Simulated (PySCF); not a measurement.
PySCF input (M06-2X/def2-TZVPD):

```python
from pyscf import gto, scf, dft

mol = gto.M(
    atom='''
    Si   -0.00185614   -0.01051912    1.30157599
    Br    1.05563279   -1.54255219   -0.27129398
    Br   -1.05489034    1.54675983   -0.24933642
    ''',
    basis='def2-tzvpd',
    charge=-1,
    spin=1,
    verbose=4,
)

mf = dft.UKS(mol, xc='m062x').density_fit(auxbasis='def2-universal-jkfit')
mf.grids.level = 4
mf.conv_tol = 1e-9
mf.max_cycle = 100
mf.max_memory = 1500
mf.kernel()
if not mf.converged:
    mf = mf.newton()
    mf.kernel(mf.make_rdm1())
for _ in range(2):
    mo, _, stable, _ = mf.stability(return_status=True)
    if stable:
        break
    mf.kernel(mf.make_rdm1(mo, mf.mo_occ))
mf.analyze()
```

Output:

```
PySCF version 2.14.0

[INPUT] verbose = 4
[INPUT] num. atoms = 3
[INPUT] num. electrons = 85
[INPUT] charge = -1
[INPUT] spin (= nelec alpha-beta = 2S) = 1
[INPUT] symmetry False subgroup None
[INPUT] Mole.unit = angstrom
[INPUT] Symbol           X                Y                Z      unit          X                Y                Z       unit  Magmom
[INPUT]  1 Si    -0.001856140000  -0.010519120000   1.301575990000 AA   -0.003507596249  -0.019878255871   2.459622151410 Bohr   0.0
[INPUT]  2 Br     1.055632790000  -1.542552190000  -0.271293980000 AA    1.994856861211  -2.915001171948  -0.512671321443 Bohr   0.0
[INPUT]  3 Br    -1.054890340000   1.546759830000  -0.249336420000 AA   -1.993453834049   2.922952459179  -0.471177546680 Bohr   0.0

nuclear repulsion = 386.052001958082
number of shells = 53
number of NR pGTOs = 293
number of NR cGTOs = 157
basis = def2-tzvpd
ecp = {}

******** <class 'pyscf.df.df_jk.DFUKS'> ********
method = DFUKS
initial guess = minao
damping factor = 0
level_shift factor = 0
DIIS = <class 'pyscf.scf.diis.CDIIS'>
diis_start_cycle = 1
diis_space = 8
diis_damp = 0
SCF conv_tol = 1e-09
SCF conv_tol_grad = None
SCF max_cycles = 100
direct_scf = False
number electrons alpha = 43  beta = 42
XC library pyscf.dft.libxc version 7.1.2
    S. Lehtola, C. Steigemann, M. J. T. Oliveira, and M. A. L. Marques,  SoftwareX 7, 1–5 (2018)
XC functionals = m062x
    Y. Zhao and D. G. Truhlar,  Theor. Chem. Acc. 120, 215 (2008)
    Y. Zhao and D. G. Truhlar,  Theor. Chem. Acc. 120, 215 (2008)
radial grids:
    Treutler-Ahlrichs [JCP 102, 346 (1995); DOI:10.1063/1.469408] (M4) radial grids

becke partition: Becke, JCP 88, 2547 (1988); DOI:10.1063/1.454033
pruning grids: <function nwchem_prune>
grids dens level: 4
symmetrized grids: False
atomic radii adjust function: <function treutler_atomic_radii_adjust>
small_rho_cutoff = 0
Set gradient conv threshold to 3.16228e-05
tot grids = 89296
******** <class 'pyscf.df.df.DF'> ********
auxbasis = def2-universal-jkfit
init E= -5435.6717098516
  alpha nocc = 43  HOMO = -0.102552098556854  LUMO = -0.0328654028564721
  beta  nocc = 42  HOMO = -0.278178114318223  LUMO = -0.102552098556854

WARN: HOMO -0.102552098556854 >= LUMO -0.102552098556854

cycle= 1 E= -5437.96325049001  delta_E= -2.29  |g|= 0.199  |ddm|= 1.22
[...]
  beta  nocc = 42  HOMO = -0.121042168728795  LUMO = 0.119193323066511
  HOMO = -0.02985893726  LUMO = 0.119193323067  gap/eV = 4.05592
Extra cycle  E= -5437.99102939775  delta_E= -4.82e-11  |g|= 3.97e-06  |ddm|= 1.53e-05
converged SCF energy = -5437.99102939775  <S^2> = 0.75513649  2S+1 = 2.0051299
uhf_internal: lowest eigs of H = [0.13738901 0.14934262 0.22540576]
<class 'pyscf.df.df_jk.DFUKS'> wavefunction is stable in the internal stability analysis
**** SCF Summaries ****
Total Energy =                       -5437.991029397750935
Nuclear Repulsion Energy =             386.052001958082485
One-electron Energy =                -8354.263747170647548
Two-electron Energy =                 2530.220715814813502
Two-electron Coulomb Energy =         2734.110135393492328
DFT Exchange-Correlation Energy =     -203.889419578678741
HOMO-LUMO gap [eV] =                     4.055918592899200
**** MO energy ****
                             alpha | beta                alpha | beta
MO #1   energy= -485.180160150534  | -485.180020078896  occ= 1 | 1
MO #2   energy= -485.180159656425  | -485.180019580787  occ= 1 | 1
MO #3   energy= -66.8734022932186  | -66.8683799023695  occ= 1 | 1
MO #4   energy= -63.1650813786829  | -63.1649907538676  occ= 1 | 1
MO #5   energy= -63.1650795835758  | -63.16498896931    occ= 1 | 1
MO #6   energy= -56.9835375757896  | -56.9835990319716  occ= 1 | 1
MO #7   energy= -56.9835341131909  | -56.9835955674167  occ= 1 | 1
MO #8   energy= -56.9828307880457  | -56.9826380186037  occ= 1 | 1
MO #9   energy= -56.9828304263066  | -56.9826353928506  occ= 1 | 1
MO #10  energy= -56.9826575468741  | -56.9823914675221  occ= 1 | 1
MO #11  energy= -56.9826549223203  | -56.9823911013787  occ= 1 | 1
MO #12  energy= -8.83051256235205  | -8.83032437513989  occ= 1 | 1
MO #13  energy= -8.83051211692209  | -8.83032372996121  occ= 1 | 1
MO #14  energy= -6.65092526844077  | -6.65110699400828  occ= 1 | 1
MO #15  energy= -6.6509245317617   | -6.65110624187857  occ= 1 | 1
MO #16  energy= -6.6478966773303   | -6.64757374825335  occ= 1 | 1
MO #17  energy= -6.64789637455942  | -6.64757354358112  occ= 1 | 1
MO #18  energy= -6.64759349230934  | -6.64701167285025  occ= 1 | 1
MO #19  energy= -6.64759328064483  | -6.64701132114404  occ= 1 | 1
MO #20  energy= -5.40444856406331  | -5.40264679579747  occ= 1 | 1
MO #21  energy= -3.71615668483452  | -3.71046210224211  occ= 1 | 1
MO #22  energy= -3.71216109043379  | -3.7096753336296   occ= 1 | 1
MO #23  energy= -3.71121968214528  | -3.70139614872521  occ= 1 | 1
MO #24  energy= -2.68476811437492  | -2.68477541361131  occ= 1 | 1
MO #25  energy= -2.68476764085611  | -2.68477412131823  occ= 1 | 1
MO #26  energy= -2.68359952122032  | -2.68357645106866  occ= 1 | 1
MO #27  energy= -2.6835979240705   | -2.68357285711598  occ= 1 | 1
MO #28  energy= -2.68348821815137  | -2.68328038194173  occ= 1 | 1
MO #29  energy= -2.68348444282044  | -2.68327762012294  occ= 1 | 1
MO #30  energy= -2.68036582051988  | -2.68004200090724  occ= 1 | 1
MO #31  energy= -2.68036520975034  | -2.68003884161709  occ= 1 | 1
MO #32  energy= -2.68036372960982  | -2.68003686230213  occ= 1 | 1
MO #33  energy= -2.68036292139285  | -2.68003404112252  occ= 1 | 1
MO #34  energy= -0.667432679218715 | -0.664453122792846 occ= 1 | 1
MO #35  energy= -0.653461078411967 | -0.65160274624257  occ= 1 | 1
MO #36  energy= -0.358446017557711 | -0.33203335346238  occ= 1 | 1
MO #37  energy= -0.224343404412869 | -0.220992772720434 occ= 1 | 1
MO #38  energy= -0.200875208521468 | -0.197657798252784 occ= 1 | 1
MO #39  energy= -0.197673683328822 | -0.186500600510335 occ= 1 | 1
MO #40  energy= -0.177341406306605 | -0.171441981501447 occ= 1 | 1
MO #41  energy= -0.163121465168    | -0.162974828499483 occ= 1 | 1
MO #42  energy= -0.134608080342218 | -0.121042168728795 occ= 1 | 1
MO #43  energy= -0.0298589372600357 | 0.119193323066511  occ= 1 | 0
MO #44  energy= 0.122264810535318  | 0.120713142446712  occ= 0 | 0
MO #45  energy= 0.124006965199763  | 0.122398655201981  occ= 0 | 0
MO #46  energy= 0.148968186961471  | 0.139808757708508  occ= 0 | 0
MO #47  energy= 0.157400461279167  | 0.155007611267397  occ= 0 | 0
MO #48  energy= 0.160189584519352  | 0.155066465778429  occ= 0 | 0
MO #49  energy= 0.160516984399815  | 0.161443753818457  occ= 0 | 0
MO #50  energy= 0.164680180331534  | 0.161630477776409  occ= 0 | 0
MO #51  energy= 0.174470073733925  | 0.176990718204933  occ= 0 | 0
MO #52  energy= 0.20391104712299   | 0.180526865212287  occ= 0 | 0
MO #53  energy= 0.244604165118371  | 0.236836900651062  occ= 0 | 0
MO #54  energy= 0.256175369956951  | 0.246343132295663  occ= 0 | 0
MO #55  energy= 0.276810157495793  | 0.253646994176202  occ= 0 | 0
MO #56  energy= 0.277981630439102  | 0.265882682509577  occ= 0 | 0
MO #57  energy= 0.27986070808199   | 0.277019497506517  occ= 0 | 0
MO #58  energy= 0.31221793947452   | 0.302437949239109  occ= 0 | 0
MO #59  energy= 0.313966358453238  | 0.303194759746721  occ= 0 | 0
MO #60  energy= 0.31487864288131   | 0.305841197784559  occ= 0 | 0
MO #61  energy= 0.330253837856058  | 0.326655812311371  occ= 0 | 0
MO #62  energy= 0.338879910856755  | 0.326780808057955  occ= 0 | 0
MO #63  energy= 0.34412492677447   | 0.338854411029514  occ= 0 | 0
MO #64  energy= 0.345645621319417  | 0.344525432317663  occ= 0 | 0
MO #65  energy= 0.360459019091413  | 0.356279046635832  occ= 0 | 0
MO #66  energy= 0.364971073976175  | 0.359714836423589  occ= 0 | 0
MO #67  energy= 0.369034403372534  | 0.360232974913109  occ= 0 | 0
MO #68  energy= 0.377615265534181  | 0.367521271080934  occ= 0 | 0
MO #69  energy= 0.378661683209324  | 0.376966838245232  occ= 0 | 0
MO #70  energy= 0.437975747591691  | 0.412467605262911  occ= 0 | 0
MO #71  energy= 0.494382054170286  | 0.494509642893995  occ= 0 | 0
MO #72  energy= 0.504656706609065  | 0.506083445218555  occ= 0 | 0
MO #73  energy= 0.508461557602095  | 0.510067043108251  occ= 0 | 0
MO #74  energy= 0.513219074440655  | 0.513186107241521  occ= 0 | 0
MO #75  energy= 0.51649615168887   | 0.522808590469377  occ= 0 | 0
MO #76  energy= 0.524429250133143  | 0.526192991582183  occ= 0 | 0
MO #77  energy= 0.58871785648822   | 0.577246856712497  occ= 0 | 0
MO #78  energy= 0.598897636092555  | 0.59091670835983   occ= 0 | 0
MO #79  energy= 0.599361507867501  | 0.591929318867465  occ= 0 | 0
MO #80  energy= 0.59987290352824   | 0.59986247885917   occ= 0 | 0
MO #81  energy= 0.6351106264714    | 0.633966693908389  occ= 0 | 0
MO #82  energy= 0.649488678319122  | 0.643830455898671  occ= 0 | 0
MO #83  energy= 0.661617703095898  | 0.661286074484623  occ= 0 | 0
MO #84  energy= 0.666758542775803  | 0.665110591368506  occ= 0 | 0
MO #85  energy= 0.67784882621643   | 0.677763941291188  occ= 0 | 0
MO #86  energy= 0.686378544021123  | 0.687733148313197  occ= 0 | 0
MO #87  energy= 0.686869901828452  | 0.693619693763447  occ= 0 | 0
MO #88  energy= 0.711186297752818  | 0.719205512036003  occ= 0 | 0
MO #89  energy= 0.725530054522022  | 0.728786726120264  occ= 0 | 0
MO #90  energy= 0.736728158588592  | 0.737173204126223  occ= 0 | 0
MO #91  energy= 0.745083442188939  | 0.74774512604454   occ= 0 | 0
MO #92  energy= 0.777971937753736  | 0.781004327586368  occ= 0 | 0
MO #93  energy= 0.786816351423746  | 0.787086444681099  occ= 0 | 0
MO #94  energy= 0.82742952982403   | 0.827858530576464  occ= 0 | 0
MO #95  energy= 1.16547762809116   | 1.17222335332135   occ= 0 | 0
MO #96  energy= 1.17166586009321   | 1.18446122269119   occ= 0 | 0
MO #97  energy= 1.1762975944595    | 1.20537487488481   occ= 0 | 0
MO #98  energy= 1.2087352823199    | 1.22555300394174   occ= 0 | 0
MO #99  energy= 1.20874798093117   | 1.23515897752728   occ= 0 | 0
MO #100 energy= 1.21565315059904   | 1.23627388625938   occ= 0 | 0
MO #101 energy= 1.2325126574711    | 1.24722621681205   occ= 0 | 0
MO #102 energy= 1.23472567459965   | 1.26545344654419   occ= 0 | 0
MO #103 energy= 1.26347613078501   | 1.27720201253748   occ= 0 | 0
MO #104 energy= 1.29607947160604   | 1.32242302224769   occ= 0 | 0
```
